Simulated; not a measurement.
`CBC(C)Cl` + `OC=[Se]` → `CBOC=[Se]` + `CCCl`  (ligand exchange at a B–C bond)

Gas-phase electronic energies from the program, PBE0-D4/def2-TZVP geometries. CCSD(T)/CBS adds triple-zeta CCSD(T) − MP2 to the extrapolated MP2 energy (def2 sets, frozen cores). Functionals use def2-TZVPP. B3LYP here is the variant with VWN-RPA as its local correlation; programs differ in this. For Se outer-core shells are correlated without core-valence functions, which leaves a few kJ/mol of doubt a bond. Scalar relativity is left out up to krypton. One conformer a species, not always the lowest. Close contacts that the SMILES don't draw, and that count in the energies: Cl···B 2.30 Å in `CBC(C)Cl`.

`CBC(C)Cl`:

```xyz
13

C    -1.330   -0.578   -0.987
B    -0.315    0.602   -0.870
C     0.742    0.715    0.285
C     1.129   -0.440    1.161
Cl   -0.536    1.769    1.094
H    -1.464   -1.172   -0.080
H    -0.942   -1.255   -1.762
H    -2.310   -0.252   -1.343
H    -0.274    1.451   -1.715
H     1.574    1.394    0.102
H     1.857   -1.053    0.619
H     1.595   -0.111    2.092
H     0.273   -1.070    1.403
```

`OC=[Se]`:

Z-matrix (Å, degrees):
```
C
O 1 1.326
Se 1 1.753 2 123.9
H 1 1.092 2 114.6 3 180.0
H 2 0.965 1 110.3 3 -180.0
```

`CBOC=[Se]`:

Cartesian coordinates in Å:
```
C -0.512 -1.246 -0.225
B -0.755 0.019 0.637
O 0.151 1.054 0.781
C 1.155 1.434 0.008
Se 1.191 1.470 -1.749
H -1.177 -1.200 -1.096
H 0.505 -1.369 -0.599
H -0.813 -2.138 0.333
H -1.733 0.169 1.308
H 1.989 1.807 0.601
```

`CCCl`:

Z-matrix (Å, degrees):
```
C
C 1 1.507
H 1 1.091 2 111.0
H 1 1.094 2 109.6 3 119.7
H 1 1.091 2 111.0 3 -120.6
Cl 2 1.788 1 111.4 3 60.3
H 2 1.089 1 111.9 3 179.1
H 2 1.089 1 111.9 3 -58.5
```

| level | ΔE (eV) |
| --- | --- |
| PBE0-D4 | -1.13 |
| ωB97X-V | -1.22 |
| r2SCAN | -1.15 |
| PBE0 | -1.15 |
| B3LYP | -1.27 |
| HF/def2-TZVPP | -1.46 |
| SCS-MP2/def2-TZVPP | -1.24 |
| CCSD/def2-TZVPP | -1.25 |

Problem. What does CCSD(T)/CBS give? (An estimate is asked.)

Solution. The calculation gave: -1.22 eV. The listed levels differ from it by 0.09, 0.00, 0.07, 0.07, -0.05, -0.24, -0.02, -0.03 eV.

Largest T1 diagnostic among the species: 0.017.

In def2-TZVPP, CCSD(T) changes the Hartree–Fock value by +0.25 eV (the triples alone add +0.04 eV) and MP2 changes it by +0.27 eV. From PBE to PBE0 (25 % exact exchange), in def2-TZVPP and without D4, ΔE moves by −0.05 eV.

CCSD(T)/CBS has its own doubt, a few kJ/mol and more with outer-core shells, so smaller differences from it don't rank the levels.

Wall-clock times of runs on species here (5 to 13 atoms): PBE0-D4/def2-TZVPP single point (4 runs), 1.6 to 5.5 s each on 2 to 4 threads; wB97X-V/def2-TZVPP single point (4 runs), 4.5 to 15 s each on 2 to 4 threads; PBE0-D4/def2-TZVP relaxation (4 runs), 12 to 46 s each on 2 to 4 threads; PBE0-D4/def2-TZVP vibrational analysis (2 runs), 39 to 66 s each on 2 threads; CCSD(T)/def2-TZVPP single point (4 runs), 21 s to 5.8 min each on 2 to 4 threads. They ran on various Arm Neoverse and Intel Xeon processors. The hosts were shared, so the times are rough. The program was a development build.
